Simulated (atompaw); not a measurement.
## Building the PAW (atompaw) potential for indium (In) (PBE, scalar-relativistic).

atompaw 4.2.0.5 input, output lines left out:

```
In 49
GGA-PBE scalarrelativistic loggrid 1500 logderivrange -3 5 201
5 5 4 0 0 0
5 1 1
0 0 0
c
c
c
c
v
c
c
c
v
c
c
2
3.00 2.50 2.45 1.90
y
0.4
n
y
0.25
n
y
0.4
n
custom polynom vanderbiltortho sinc
bessel
3.00
2.20
3.00
3.00
2.35
```

All-electron outer shells of the reference configuration (PBE, scalar-relativistic, ld1.x):

| shell | level (eV) | outermost node (bohr) | outermost maximum (bohr) |
| --- | --- | --- | --- |
| 4p | -78.13 | 0.42 | 0.82 |
| 4d | -18.62 | 0.40 | 0.94 |
| 5s | -8.21 | 1.02 | 2.16 |
| 5p | -2.52 | 1.14 | 2.85 |

Problem. Estimate the cutoffs (Ry, on a coarse ladder) from which the occupation-weighted sum of valence levels, in a spherical-Bessel basis at the reference potential, stays within 10 and 1 mRy of its value at 400 Ry.

Solution. 6 Ry and 6 Ry.

Problem. Does the potential have ghost states?

Solution. No extra level below or beside the all-electron valence levels (s, p, d, f tested). The logarithmic derivative shows an extra or strongly shifted pseudo pole above the reference energy (d near 0.72 Ry).

Problem. Is the overlap operator S = 1 + Σ q|β⟩⟨β| positive definite (Bessel basis up to 400 Ry)?

Solution. Yes: its lowest eigenvalue is 0.22 (s channel).

The atompaw run behind this needed 6.2 s of wall time on one thread (processor not recorded).
